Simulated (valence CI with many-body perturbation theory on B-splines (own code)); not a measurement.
# Sg³⁵⁺ in three bases

Computed by configuration interaction combined with many-body perturbation theory (CI+MBPT): three valence electrons over a frozen Dirac-Fock core [Xe] 4f14, a basis of 7 s, 7 p, 8 d, 6 f, 4 g, 1 h functions for each j, with the one-electron correlation potential Σ1, the two-electron term Σ2, the three-electron term Σ3, Breit, model QED; selected CI, second order for the rest, scaled by the run's own slope (own B-spline code, finite nucleus).

The last digits are not significant, and no measured levels were compared; by estimate large intervals hold to a few tenths of a per cent, small ones and those within an open d or f shell to about a per cent. Only levels of the ground parity were solved; by the run's estimate the other parity begins above the list, which can be wrong where configurations are misplaced.

The reference run has the lowest level (5d3/2^3) J=3/2 and an ionisation energy of 1182.91 eV. Its largest variational space holds 4672 state functions.

Levels are named by their leading jj configuration (3d3/2^4 stands for four electrons in 3d with j = 3/2), which in mixed levels can hold well under half, so a name can repeat and another be missing. Letters in brackets count levels of one name in rising energy.

Changed runs:
A. basis 6 s, 6 p, 5 d, 5 f, 1 g
B. basis 5 s, 5 p, 4 d, 4 f

Excitation energies of the reference run in cm⁻¹, and shifts in cm⁻¹:

| Level | Reference | A | B |
| --- | --- | --- | --- |
| (5d3/2^2 5d5/2) J=5/2 [a] | 209761 | -186 | -592 |
| (5d3/2^2 5d5/2) J=3/2 | 222313 | -150 | -176 |
| (5d3/2^2 5d5/2) J=7/2 | 235414 | -44 | +185 |
| (5d3/2^2 5d5/2) J=9/2 | 235425 | -14 | +355 |
| (5d3/2^2 5d5/2) J=1/2 | 235430 | -92 | +168 |
| (5d3/2^2 5d5/2) J=5/2 [b] | 290346 | +96 | +958 |
| (5d3/2 5d5/2^2) J=7/2 [a] | 440795 | -190 | -477 |
| (5d3/2 5d5/2^2) J=9/2 | 453590 | -141 | -130 |
| (5d3/2 5d5/2^2) J=3/2 [a] | 462485 | -102 | -96 |
| (5d3/2 5d5/2^2) J=1/2 | 469483 | -67 | +337 |
| (5d3/2 5d5/2^2) J=5/2 [a] | 470721 | -122 | +96 |
| (5d3/2 5d5/2^2) J=11/2 | 476180 | -18 | +643 |
| Ionisation energy (eV) | 1182.91 | -0.049 | -0.13 |

Cost: 3 timed runs behind this needed 50 to 60 s of wall time each, on one thread of Arm Neoverse V1. The hosts were shared with other jobs, which can slow a run.
